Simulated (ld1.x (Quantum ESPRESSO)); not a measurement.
## radium (Ra), TM: configuration errors across variants

ld1.x (Quantum ESPRESSO) 7.5 input, shortened:

```
&input
   title='Ra', zed=88., rel=2, dft='PBESOL', iswitch=3,
   config='[Rn] 6d0.5 7s1.5 7p0', rel_dist='average'
 /
 &inputp
   pseudotype=2, tm=.true., lloc=1,
   nlcc=.false.
 /
3
6S  1  0   2.00   0.00  1.80  1.80  0.0
6D  3  2   0.50   0.00  4.20  4.20  0.0
6P  2  1   6.00   0.00  2.50  2.50  0.0
 &test
   configts(1)='6s2 6p6 6d0.5 7s1.5 7p0'
 /
```

Open shells are filled in proportion to 2j + 1 (rel_dist='average').

Occupied shells without a wave of their own: 7s. They enter only through the test configuration that unscreens the potential.

All-electron excitation energies from the reference (eV): (1) 6s2 6p6 6d0 7s2 7p0 -0.994; (2) 6s2 6p6 6d0 7s1 7p0 4.474; (3) 6s2 6p6 6d0 7s0 7p0 14.535; (4) 6s2 6p6 6d1 7s1 7p0 1.000.

For the base: The 7s level has no wave, so the channel is fitted at the deeper level alone: the likely source of the large errors.

On the changes marked as counting shells twice: ld1.x takes every shell without a wave as core, so the model core holds the marked electrons as well and exchange and correlation see them twice. This cancels in the reference configuration, but the file is broken for other ones, and its errors say nothing about a proper core correction.

Tests that are not counted but printed errors over 1 eV. “base”: 6s2 6p6 6d0 7s0 7p2 (an occupied level unbound or not found, printed error -7.3 eV); 6s2 6p6 6d0 7s1 7p1 (an occupied level unbound or not found, printed error -7.0 eV); 1 more. “wave 6d (bound): rc 4.20 bohr becomes 6d (bound): rc 4.86 bohr”: 6s2 6p6 6d0 7s0 7p2 (an occupied level unbound or not found, printed error -7.3 eV); 6s2 6p6 6d0 7s1 7p1 (an occupied level unbound or not found, printed error -7.0 eV); 1 more. “core correction a·sin(br)/r model core inside 1.42 bohr (7s counted twice)”: 6s2 6p6 6d0 7s0 7p2 (solver errors, printed error -7.8 eV); 6s2 6p6 6d0 7s0 7p1 (solver errors, printed error -2.9 eV); 1 more.

4 further variants failed, have other tests or another functional or relativity, and are left out.

The file “base” misses its own reference levels by 4.0 eV. The file “wave 6d (bound): rc 4.20 bohr becomes 6d (bound): rc 4.86 bohr” misses its own reference levels by 4.0 eV. The file “core correction a·sin(br)/r model core inside 1.42 bohr (7s counted twice)” misses its own reference levels by 4.0 eV.

Errors AE − PS in meV (a dash: test not solved or not reliable):

```csv
change,(1),(2),(3),(4),bound ghosts
base,+121,-166,-707,-116,not determined
wave 6d (bound): rc 4.20 bohr becomes 6d (bound): rc 4.86 bohr,+121,-165,-703,-116,not determined
core correction a·sin(br)/r model core inside 1.42 bohr (7s counted twice),+118,-273,-1223,-119,not determined
```

(1) Give the same row for: all radii scaled by about 0.97 (s 1.74, p 2.42, d 4.06 bohr).

Answers

(1) +75, -104, -440, -72; bound ghosts: not determined. Not counted: 6s2 6p6 6d0 7s0 7p2 (an occupied level unbound or not found, printed error -7.0 eV); 6s2 6p6 6d0 7s1 7p1 (an occupied level unbound or not found, printed error -6.9 eV); 1 more.

Timing: 4 timed runs behind this took 4.4 to 8.9 s of wall time each, on one thread (processor not recorded).
